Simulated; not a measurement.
Values are calculated unless marked as measured or tabulated.
These are the eigenvalues of the occupied orbitals of an atom or ion with whole-number occupations (eV). Level of theory: scalar-relativistic Kohn-Sham, PBEsol, spin-polarised, spherical densities, finite nucleus; Fermi nuclear charge, rms radius of each element as measured or else 0.836 A^(1/3) + 0.57 fm (a radial shooting solver on a logarithmic mesh with Libxc functionals).

| orbital | eigenvalue |
|---|---|
| 1s up | -129373.9 |
| 1s down | -129363.3 |
| 2s up | -30016.06 |
| 2s down | -30008.36 |
| 2p up | -26016.14 |
| 2p down | -26005.62 |
| 3s up | -11959.44 |
| 3s down | -11931.05 |
| 3p up | -10811.23 |
| 3p down | -10783.05 |

Which element is it, and in what charge state? The configuration may be excited. Open shells, if any, are filled with parallel spins first.

Answer. Z = 94, plutonium, charge +78: Pu78+ in [Ne] 3s2 3p4. The list shows which subshells hold electrons but not how many an open one holds; the 1s level, -4754.4 hartree, gives Z - s = 97.5 by -(Z - s)^2/2, which with screening and relativity narrows Z to a few neighbours, and the depths of the outer levels then fix element, charge and occupations together.

Run time: the run behind this took 0.1 s of wall time on one thread (processor not recorded).
